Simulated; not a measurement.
Reactions of `B[CH2][Al]([CH3])[CH3]`.

Gas-phase electronic energies from the program, PBE0-D4/def2-TZVP geometries. CCSD(T)/CBS adds triple-zeta CCSD(T) − MP2 to the extrapolated MP2 energy (def2 sets, frozen cores). This one scheme is used for every species, atoms too. DFT in def2-TZVPP. No spin–orbit coupling; open shells (•) take unrestricted orbitals. Spin–orbit coupling would lower the free atoms: a little for Al, B, C. Each species was taken in one conformer, which may not be the lowest. Close contacts that the SMILES don't draw, and that count in the energies: S···Al 2.52 Å in `[CH3][Al]([CH3])[CH2]S`; Cl···B 2.08 Å in `BC(C)(F)Cl`; Cl···Al 2.50 Å in `[CH3][Al]([CH3])[CH2]Cl`; Cl···Al 2.55 Å in `[CH3][Al]([CH3])[O]BCl`.

```json
{"reaction": "`B[CH2][Al]([CH3])[CH3]` → `[BH2]`• + `[CH2][Al]([CH3])[CH3]`•", "PBE-D4 (kJ/mol)": "486"}
{"reaction": "`B[CH2][Al]([CH3])[CH3]` → `[BH2][Al]([CH3])[CH2]C`", "PBE-D4 (kJ/mol)": "143"}
{"reaction": "`B[CH2][Al]([CH3])[CH3]` + H₂ → `B[CH2][AlH][CH3]` + CH₄", "PBE-D4 (kJ/mol)": "-18"}
{"reaction": "`B[CH2][Al]([CH3])[CH3]` + H₂S → `[CH3][Al]([CH3])[CH2]S` + BH₃", "PBE-D4 (kJ/mol)": "95"}
{"reaction": "`B[CH2][Al]([CH3])[CH3]` + `CC(F)(Cl)Cl` → `BC(C)(F)Cl` + `[CH3][Al]([CH3])[CH2]Cl`", "PBE-D4 (kJ/mol)": "14"}
{"reaction": "`B[CH2][Al]([CH3])[CH3]` → Al• + B• + 3 C• + 10 H•", "PBE-D4 (kJ/mol)": "5537"}
{"reaction": "`B[CH2][Al]([CH3])[CH3]` → `CCC[BH][AlH2]`", "PBE-D4 (kJ/mol)": "165"}
{"reaction": "`B[CH2][Al]([CH3])[CH3]` + `CC(C)S` → `CC(C)[S][Al]([CH3])[CH3]` + `BC`", "PBE-D4 (kJ/mol)": "-72"}
{"reaction": "`B[CH2][Al]([CH3])[CH3]` + `O=C/C=C\\O` → `[CH3][Al-]1([CH3])[O]C=CC=[O+]1` + `BC`", "PBE-D4 (kJ/mol)": "-192"}
{"reaction": "`B[CH2][Al]([CH3])[CH3]` + `OBCl` → `[CH3][Al]([CH3])[O]BCl` + `BC`", "PBE-D4 (kJ/mol)": "-110"}
```

(1) Give the CCSD(T)/CBS values in the same order. (Best estimate.)

Largest T1 diagnostic: 0.018, for `O=C/C=C\O`.

Results:

(1) The calculation gave: 479, 141, -21, 90, 25, 5473, 167, -78, -218, -124 kJ/mol.

Wall times of runs on species here (2 to 20 atoms): PBE0-D4/def2-TZVPP single point (21 runs), 0.05 to 4.2 s each on 2 to 4 threads, plus one NVIDIA H100 GPU for 3 of the runs; PBE0-D4/def2-TZVP vibrational analysis (15 runs), 0.15 s to 3.8 min each on 2 to 4 threads. They ran on various AMD EPYC, Arm Neoverse and Intel Xeon processors (where recorded). Some hosts and some GPUs were shared with other jobs. The program was a development build.
